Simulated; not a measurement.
C₄H₁₂O₄Si, triplet, at the geometry of the source list (a higher spin typed on purpose: for a closed-shell molecule this is an excited state); HF/STO-3G.

Starting point, a job that works:

The program was given this input:
Input:
```yaml
crystal:
  periodic: [false, false, false]
  atoms:
    - {symbol: C, position_ang: [0.20530000, -2.14030000, -1.65950000]}
    - {symbol: O, position_ang: [-0.13920000, -0.80120000, -1.40670000]}
    - {symbol: Si, position_ang: [-0.00000000, -0.00000000, -0.00000000]}
    - {symbol: O, position_ang: [-0.55880000, 1.50200000, -0.26790000]}
    - {symbol: C, position_ang: [-1.81970000, 1.86160000, -0.77450000]}
    - {symbol: O, position_ang: [-0.81520000, -0.86670000, 1.10650000]}
    - {symbol: C, position_ang: [-0.96380000, -0.57460000, 2.47340000]}
    - {symbol: O, position_ang: [1.51320000, 0.16590000, 0.56810000]}
    - {symbol: C, position_ang: [2.57820000, 0.85330000, -0.03940000]}
    - {symbol: H, position_ang: [-0.46970000, -2.81170000, -1.12730000]}
    - {symbol: H, position_ang: [1.22910000, -2.34600000, -1.34090000]}
    - {symbol: H, position_ang: [0.11580000, -2.30260000, -2.73410000]}
    - {symbol: H, position_ang: [-1.90830000, 2.94520000, -0.68950000]}
    - {symbol: H, position_ang: [-2.61910000, 1.38200000, -0.20640000]}
    - {symbol: H, position_ang: [-1.90580000, 1.56530000, -1.82070000]}
    - {symbol: H, position_ang: [-0.00850000, -0.68020000, 2.98910000]}
    - {symbol: H, position_ang: [-1.32990000, 0.44390000, 2.61660000]}
    - {symbol: H, position_ang: [-1.68400000, -1.28430000, 2.88200000]}
    - {symbol: H, position_ang: [2.72000000, 0.52010000, -1.06930000]}
    - {symbol: H, position_ang: [2.38410000, 1.92660000, -0.04100000]}
    - {symbol: H, position_ang: [3.47650000, 0.64170000, 0.54170000]}
basis:
  gaussian:
    orbitals: STO-3G
hamiltonian:
  xc: hf
magnetization: {spin_polarized: true, initial_magnetization: 2}
```

It converges to -737.34744 Eh.

Edit:
```diff
 crystal:
-  periodic: [false, false, false]
   atoms:
```

Q: What happens when this is run?

A: periodic was left out. The program stops before any SCF cycle: `Error: YAML parse error: error: line 2 column 3: crystal: missing field 'lattice' (a structure is typed as 'lattice' and 'atoms', a molecule's as 'atoms' in Å alone, or read from a run's directory, 'checkpoint')`.

Edit:
```diff
   xc: hf
+total_charge: 1
 magnetization: {spin_polarized: true, initial_magnetization: 2}
```

Q: What does the program do after this edit?

A: The charge was typed as 1. The program stops before any SCF cycle: `Error: a molecule whose nuclei and cores have a total charge of 82 cannot have a net charge of 1 together with 2 unpaired electrons`.

Edit:
Input:
```diff
   atoms:
-    - {symbol: C, position_ang: [0.20530000, -2.14030000, -1.65950000]}
-    - {symbol: O, position_ang: [-0.13920000, -0.80120000, -1.40670000]}
+    - {symbol: C, position_ang: [0.38796077, -4.04458082, -3.13600050]}
+    - {symbol: O, position_ang: [-0.26304988, -1.51404857, -2.65827774]}
-    - {symbol: O, position_ang: [-0.55880000, 1.50200000, -0.26790000]}
-    - {symbol: C, position_ang: [-1.81970000, 1.86160000, -0.77450000]}
-    - {symbol: O, position_ang: [-0.81520000, -0.86670000, 1.10650000]}
-    - {symbol: C, position_ang: [-0.96380000, -0.57460000, 2.47340000]}
-    - {symbol: O, position_ang: [1.51320000, 0.16590000, 0.56810000]}
-    - {symbol: C, position_ang: [2.57820000, 0.85330000, -0.03940000]}
-    - {symbol: H, position_ang: [-0.46970000, -2.81170000, -1.12730000]}
-    - {symbol: H, position_ang: [1.22910000, -2.34600000, -1.34090000]}
-    - {symbol: H, position_ang: [0.11580000, -2.30260000, -2.73410000]}
-    - {symbol: H, position_ang: [-1.90830000, 2.94520000, -0.68950000]}
-    - {symbol: H, position_ang: [-2.61910000, 1.38200000, -0.20640000]}
-    - {symbol: H, position_ang: [-1.90580000, 1.56530000, -1.82070000]}
-    - {symbol: H, position_ang: [-0.00850000, -0.68020000, 2.98910000]}
-    - {symbol: H, position_ang: [-1.32990000, 0.44390000, 2.61660000]}
-    - {symbol: H, position_ang: [-1.68400000, -1.28430000, 2.88200000]}
-    - {symbol: H, position_ang: [2.72000000, 0.52010000, -1.06930000]}
-    - {symbol: H, position_ang: [2.38410000, 1.92660000, -0.04100000]}
-    - {symbol: H, position_ang: [3.47650000, 0.64170000, 0.54170000]}
+    - {symbol: O, position_ang: [-1.05597896, 2.83836864, -0.50625763]}
+    - {symbol: C, position_ang: [-3.43873463, 3.51791415, -1.46359288]}
+    - {symbol: O, position_ang: [-1.54050474, -1.63782563, 2.09098196]}
+    - {symbol: C, position_ang: [-1.82131804, -1.08583663, 4.67404860]}
+    - {symbol: O, position_ang: [2.85953357, 0.31350556, 1.07355341]}
+    - {symbol: C, position_ang: [4.87209189, 1.61250330, -0.07445521]}
+    - {symbol: H, position_ang: [-0.88760436, -5.31334294, -2.13028826]}
+    - {symbol: H, position_ang: [2.32266238, -4.43329749, -2.53393376]}
+    - {symbol: H, position_ang: [0.21883029, -4.35128337, -5.16670020]}
+    - {symbol: H, position_ang: [-3.60616436, 5.56562138, -1.30296616]}
+    - {symbol: H, position_ang: [-4.94938169, 2.61160150, -0.39003947]}
+    - {symbol: H, position_ang: [-3.60144005, 2.95798830, -3.44062436]}
+    - {symbol: H, position_ang: [-0.01606267, -1.28539171, 5.64858036]}
+    - {symbol: H, position_ang: [-2.51314677, 0.83884943, 4.94465738]}
+    - {symbol: H, position_ang: [-3.18229879, -2.42697526, 5.44619069]}
+    - {symbol: H, position_ang: [5.14005506, 0.98284656, -2.02068415]}
+    - {symbol: H, position_ang: [4.50529605, 3.64074635, -0.07747877]}
+    - {symbol: H, position_ang: [6.56963287, 1.21263725, 1.02366464]}
 basis:
```

Q: What does the program do after this edit?

A: Coordinates in bohr were typed under position_ang. The run ends without an error, but with the wrong result: -735.15598 Eh against -737.34744 Eh for the correct input (2.19 Eh). Signs: <S^2> 14.74 in place of 2.01.
